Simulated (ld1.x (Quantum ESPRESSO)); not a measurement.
## protactinium: ultrasoft pseudisation with PBE, scalar-relativistic reference atom.

The input file (ld1.x (Quantum ESPRESSO) 7.5):

```
&input
   title='Pa', zed=91., rel=1, dft='PBE', iswitch=3,
   config='[Rn] 5f2 6d2 7s1 7p0',
   nld=4, rlderiv=4.30, eminld=-2.0, emaxld=5.0, deld=0.02
 /
 &inputp
   pseudotype=3, tm=.true., lloc=-1, rcloc=2.70,
   nlcc=.false.,
   which_augfun='PSQ', rmatch_augfun_nc=.true.,
   file_pseudopw='Pa.UPF', file_wfcaegen='ae.wfc', file_wfcncgen='nc.wfc', file_beta='beta', file_chi='chi', file_wfcusgen='us.wfc'
 /
8
7S  1  0   1.00   0.00  2.10  2.80  0.0
7S  1  0   0.00   3.10  2.10  2.80  0.0
7P  2  1   0.00   0.00  3.15  3.95  0.0
7P  2  1   0.00   0.65  3.15  3.95  0.0
6D  3  2   2.00   0.00  3.65  3.85  0.0
6D  3  2   0.00   5.05  3.65  3.85  0.0
5F  4  3   2.00   0.00  1.25  1.55  0.0
5F  4  3   0.00   3.85  1.25  1.55  0.0
 &test
   configts(1)='5f2 6d2 7s1 7p0'
 /
```

Command:

```bash
ld1.x < Pa.in > Pa.out
```

Resulting log (shortened: banner, matrices, multipoles, cross overlaps and the repeated all-electron block are left out):

```
[... start of the log left out ...]

     ------------------------ End of All-electron run ------------------------

     --------------------- Generating US pseudopotential ---------------------

      Generating local potential from pseudized AE potential:
      Matching radius rcloc =   2.7000

      Local pseudo, rcloc= 2.689 Estimated cut-off energy=     3.49 Ry
      Wfc-us  7S rcutus= 2.827  Estimated cut-off energy=    14.75 Ry
      Wfc-us  7S rcutus= 2.827  Estimated cut-off energy=     9.26 Ry
      Wfc-us  7P rcutus= 3.912  Estimated cut-off energy=    11.00 Ry
      Wfc-us  7P rcutus= 3.912  Estimated cut-off energy=     5.47 Ry
      Wfc-us  6D rcutus= 3.816  Estimated cut-off energy=     7.91 Ry
      Wfc-us  6D rcutus= 3.816  Estimated cut-off energy=    14.07 Ry
      Wfc-us  5F rcutus= 1.551  Estimated cut-off energy=    64.74 Ry
      Wfc-us  5F rcutus= 1.551  Estimated cut-off energy=   102.89 Ry

      Problem with multipole  4  1:  6  2 l3=  1      0.0000285
      Problem with multipole  4  1:  6  2 l3=  3      0.0002779

     Q pseudized with Bessel functions
     Expected ecutrho=     393.4847 due to l1=  2   l2=  3

       Warning: n=1, l=0 expected 0 nodes, found 1
       Setting wfc to zero for this iteration
       (This warning will only be printed once per wavefunction)

       Zero norm: self consistency problem; state:  3 (l=  0, j=0.0)

 %%%%%%%%%%%%%%%%%%%%%%%%%%%%%%%%%%%%%%%%%%%%%%%%%%%%%%%%%%%%%%%%%%%%%%%%%%%%%%
     Error in routine chargeps (1):
     negative rho
 %%%%%%%%%%%%%%%%%%%%%%%%%%%%%%%%%%%%%%%%%%%%%%%%%%%%%%%%%%%%%%%%%%%%%%%%%%%%%%

     stopping ...
```

The run stopped because the pseudo-density turned negative during the self-consistent test, most likely because a state had been found with a wrong node count and its wave set to zero before.

The run took about 0.24 s on one core of a shared server CPU.
